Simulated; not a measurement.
Q: Coulomb parameter of the 5f shell of the fermium ion Fm3+ in the model configuration [Rn] 5f9 6d2, as a second difference U = [E(n + 0.5) + E(n - 0.5) - 2 E(n)] / (0.5)^2 with all orbitals relaxed. "Bare": the charge of the atom changes with n. "Screened": the 6d shell takes up the change at fixed total charge, which measures U(5f,5f) + U(6d,6d) - 2 U(5f,6d). All-electron calculation, Dirac Kohn-Sham, PBE, spin-unpolarised, spherical densities, finite nucleus; open shells are shared between the two j in proportion to 2j + 1; Fermi nuclear charge, rms radius 5.89 fm (estimated from 0.836 A^(1/3) + 0.57 fm). Program: a radial shooting solver on a logarithmic mesh with Libxc functionals. Estimate both.

A: U(bare) = 16.429 eV, U(screened by 6d) = 3.426 eV.

Cost: 5 timed runs behind this took 0.16 to 0.17 s of wall time each (median 0.16 s), on one thread (processor not recorded).
